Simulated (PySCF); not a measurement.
# Electron correlation in At⁺ (astatine, charge +1)

Starting occupation: [Xe] 4f14 5d10 6s2 6p4, 6p1/2 with m_j = -1/2, +1/2, 6p3/2 with m_j = +1/2, +3/2. All numbers are calculated (PySCF 2.14, X2C-1e with screened-nucleus spin-orbit coupling, Gaussian nucleus, in x2c-TZVPall-2c). Frozen: [Kr] 4d10 4f14; 24 electrons correlated; the 24 highest virtual spinors left out.

MP2 pair energies summed by pair of shells (mhartree):

```
       pair   energy  share (%)
5d3/2-5d5/2  -119.99       19.7
5d5/2-5d5/2   -88.19       14.5
5d3/2-5d3/2   -37.90        6.2
5d5/2-6s1/2   -34.66        5.7
5d5/2-5p3/2   -28.73        4.7
5d5/2-6p1/2   -27.61        4.5
5d5/2-6p3/2   -24.71        4.1
5d3/2-6s1/2   -21.96        3.6
6p1/2-6p3/2   -20.94        3.4
5d3/2-5p3/2   -20.39        3.4
6p3/2-6s1/2   -18.33        3.0
5d3/2-6p1/2   -18.11        3.0
5d3/2-6p3/2   -14.87        2.4
6p1/2-6s1/2   -14.34        2.4
5d5/2-5p1/2   -13.67        2.2
5p3/2-5p3/2   -11.80        1.9
5p1/2-5p3/2   -10.04        1.7
5d5/2-5s1/2    -9.68        1.6
5d3/2-5p1/2    -8.89        1.5
6p1/2-6p1/2    -8.80        1.4
5p3/2-5s1/2    -6.87        1.1
5p3/2-6s1/2    -6.86        1.1
6p3/2-6p3/2    -6.59        1.1
5d3/2-5s1/2    -6.51        1.1
6s1/2-6s1/2    -6.03        1.0
5p3/2-6p1/2    -4.02        0.7
5p1/2-5s1/2    -3.30        0.5
5p1/2-5p1/2    -2.85        0.5
5p3/2-6p3/2    -2.72        0.4
5p1/2-6s1/2    -2.43        0.4
```

Total MP2 correlation energy: -608.05 mhartree.

This basis was not built for core-valence correlation, so the inner-shell part is incomplete.

Timing: the PySCF run behind this took 0.75 s of wall time on one thread of Intel Xeon 6975P-C. The host was shared, so the time is rough. Work shared with other runs, such as the integrals, isn't counted.
